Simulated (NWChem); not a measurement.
```json
[
 {"": "A", "SMILES": "O(C)BF", "formula": "CH4BFO", "geometry optimised at": "PBE-D3(BJ)/def2-SVP"},
 {"": "B", "SMILES": "[Mg]([SiH3])[SiH3]", "formula": "MgSi2H6", "geometry optimised at": "PBE-D3(BJ)/def2-SVP"},
 {"": "C", "SMILES": "[NH2][Mg][Cl]", "formula": "MgNH2Cl", "geometry optimised at": "B3LYP/6-31G* (spherical d)"},
 {"": "D", "SMILES": "F[Si](C)(O)F", "formula": "CH4F2OSi", "geometry optimised at": "PBE0/def2-SVP"}
]
```

Problem. Rank by dipole moment, lowest first, as NWChem gives it at MN15-L/6-31G*. Flexible species stand in one conformer each, which need not be the lowest.

Solution. B (0.00 D), D (0.98 D), A (1.54 D), C (2.82 D)
